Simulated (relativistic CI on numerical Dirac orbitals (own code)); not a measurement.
**What each ingredient does to the levels of Fl43+**

Base calculation: Dirac-Coulomb-Breit CI, separate exchange-only KLI orbitals for each configuration, model QED (radiative potential, 1s self-energy scaled to tabulated hydrogen-like ionisation energies up to Z = 110 and extrapolated), unscaled Slater integrals.

Configurations in the expansion (outside the closed core [Kr] 4d10 4f14): 5s2 5p6 5d3, 5s2 5p6 5d2 5f, 5s2 5p5 5d4, 5s2 5p6 5d2 5g, 5s2 5p6 5d2 6s, 5s2 5p5 5d3 5f, 5s 5p6 5d4, 5s2 5p6 5d 5f 6s, 5s2 5p5 5d3 5g, 5s2 5p6 5d2 6p, 5s 5p6 5d3 5f, 5s2 5p6 5d 5f 5g, 5s2 5p6 5d 6s 6p, 5s2 5p6 5d2 6d, 5s 5p6 5d3 5g, 5s2 5p6 5d2 7s, 5s2 5p6 5d2 6g, 5s 5p6 5d3 6s, 5s2 5p6 5d2 7d, 5s2 5p6 5d2 8s, 5s2 5p6 5d2 8d, 5s2 5p6 5d 5f2, 5s2 5p6 5f3, 5s2 5p6 5f2 5g, 5s2 5p6 5f2 6s, 5s2 5p5 5d 5f3, 5s2 5p6 5d 6s2, 5s2 5p6 5f 6s2, 5s2 5p6 5g 6s2, 5s2 5p5 5d 5f 6s2, 5s2 5p6 5d 6p2, 5s2 5p6 5f 6p2, 5s2 5p6 5g 6p2, 5s2 5p6 6s 6p2, 5s2 5p5 5d 5f 6p2. Double excitations out of closed p, d and f shells are left out; levels of such configurations are missing from the list, as are those of other unlisted configurations, and high levels can miss mixing partners. These lack a partner that the ground configuration has and come out too high: 5s2 5p5 5d3 5g, 5s2 5p6 5d2 6p, 5s 5p6 5d3 5f, 5s2 5p6 5d2 6d, 5s 5p6 5d3 5g.

Variants: (1) one mean potential for all configurations. Shifts of the energy above 5s2 5p6 5d3 2D_3/2, in cm⁻¹, for the lowest level and the first level of each name with at least 55 % of one term (blank where a level changes its place among those of its configuration and J or its character, or is not in the variant):

```json
{"Level": "5s2 5p6 5d3 2D_3/2", "Base": "0", "Δ(1)": "0"}
{"Level": "5s2 5p6 5d3 4F_5/2", "Base": "338487", "Δ(1)": "-34"}
{"Level": "5s2 5p6 5d3 4P_1/2", "Base": "369341", "Δ(1)": "-35"}
{"Level": "5s2 5p6 5d3 4F_7/2", "Base": "702469", "Δ(1)": "-69"}
{"Level": "5s2 5p6 5d3 2P_1/2", "Base": "738338", "Δ(1)": "-69"}
{"Level": "5s2 5p6 5d3 2H_11/2", "Base": "744421", "Δ(1)": "-73"}
{"Level": "5s2 5p6 5d3 2F_7/2", "Base": "767415", "Δ(1)": "-72"}
{"Level": "5s2 5p5 5d4 2I°_13/2", "Base": "2173346", "Δ(1)": "-1979"}
```

At this charge energies of transitions that change n are usually good to better than 1 %, and those within a shell (Δn = 0) to a few per cent.

Ionisation energy from the two ground configurations alone: base 1661.15 eV.

LS names give the leading component of a level, which can be under half, so a name can repeat, a term be missing and a line seem to break the LS rules.

Cost: of two timed runs behind this, the shorter needed 12 s of wall time and the longer 14 s, on one thread of Arm Neoverse V2. The hosts were shared with other jobs, which can slow a run.
